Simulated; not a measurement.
`[Br][SnH3]` + silanol → `[SiH3][O][SnH3]` + HBr at 700 K and 1 bar (ligand exchange at the Sn–Br bond).

Gas-phase electronic energies from the program, PBE0-D4/def2-TZVP geometries. CCSD(T)/CBS adds triple-zeta CCSD(T) − MP2 to the extrapolated MP2 energy (def2 sets, frozen cores). def2 core potentials past Kr. For Br, Sn outer-core shells are correlated without core-valence functions, which leaves a few kJ/mol of doubt a bond. Scalar relativity is left out up to krypton.

| species | CCSD(T)/CBS energy (Eh) | H − E (kJ/mol) | S (J/(mol·K)) |
| --- | --- | --- | --- |
| `[Br][SnH3]` | -2789.16986 | 98.8 | 350.6 |
| `O[SiH3]` | -366.69042 | 144.6 | 321.7 |
| `[SiH3][O][SnH3]` | -581.91447 | 201.4 | 473.9 |
| HBr | -2573.91920 | 36.5 | 223.7 |

H − E and S are ideal-gas, rigid-rotor, harmonic terms from PBE0-D4/def2-TZVP. 1 Eh = 2625.50 kJ/mol, R = 8.31446 J/(mol·K).

By hand: ΔE, ΔH, ΔS and ΔG.

ΔE = (-581.91447) + (-2573.91920) − (-2789.16986) − (-366.69042) = 0.02661 Eh = 69.9 kJ/mol. Δ(H − E) = 201.4 + 36.5 − 98.8 − 144.6 = -5.5, so ΔH = 64.4 kJ/mol. ΔS = 473.9 + 223.7 − 350.6 − 321.7 = 25.3 J/(mol·K). ΔG = 64.4 − 700 × (25.3)/1000 = 46.7 kJ/mol.

By hand: the equilibrium constant, and the temperature at which ΔG would vanish if ΔH and ΔS stayed fixed.

log₁₀ K = −ΔG/(RT ln 10) = -3.5. ΔG = 0 at ΔH/ΔS = 2545 K, far beyond where these terms or the molecules hold.

ΔH outweighs TΔS. A doubt of 5 kJ/mol in ΔE shifts log₁₀ K by 0.4 here. Modes under 60 cm⁻¹, often nearly free rotors, make the harmonic entropy too high. These are equilibria of isolated gas molecules and say nothing of rates. Largest T1 diagnostic: 0.013 (customary marks: 0.02 for closed shells, 0.045 for open ones).

Wall-clock times of runs on species here (2 to 9 atoms): PBE0-D4/def2-TZVP relaxation (4 runs), 2.5 to 27 s each; PBE0-D4/def2-TZVP vibrational analysis (4 runs), 3.5 s to 1.7 min each. They ran on 2 threads of AMD EPYC 7R13 (where recorded). Some hosts were shared, so the times are rough. The program was a development build.
